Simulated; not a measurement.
Polarisability of the neon ion Ne8+, [He], at imaginary frequency. Calculated with a radial shooting solver on a logarithmic mesh with Libxc functionals: scalar-relativistic Kohn-Sham, LDA (Slater exchange, Perdew-Wang correlation), spin-polarised, spherical densities, finite nucleus; Fermi nuclear charge, rms radius 3.0055 fm. Response by self-consistent Sternheimer equations with the Hartree and adiabatic LDA kernel, the relativistic mass of each level held fixed and spin-orbit coupling left out.

w (hartree),alpha1(iw) (bohr^3),alpha2(iw) (bohr^5)
0.00266,0.001073,0.00004196
0.0143,0.001073,0.00004196
0.0360,0.001073,0.00004196
0.0697,0.001073,0.00004196
0.118,0.001073,0.00004196
0.186,0.001073,0.00004196
0.280,0.001073,0.00004196
0.413,0.001073,0.00004196
0.605,0.001073,0.00004195
0.892,0.001072,0.00004195
1.35,0.001072,0.00004193
2.12,0.001069,0.00004188
3.59,0.001063,0.00004173
6.94,0.001037,0.00004110
17.5,0.0008794,0.00003710

Static values: alpha1 = 0.001073 bohr^3 (0.0001590 angstrom^3; uncoupled 0.001097), alpha2 = 0.00004196 bohr^5, alpha3 = 4.221e-06 bohr^7. C6 = 0.00003210, C8 = 7.183e-06, triple-dipole C9 = 2.541e-08 atomic units. One-pole (London) frequency 4 C6 / (3 alpha1^2) = 37.182 hartree, against 41.529 for minus the highest occupied eigenvalue.

The run behind this took 0.1 s of wall time on one thread (processor not recorded).
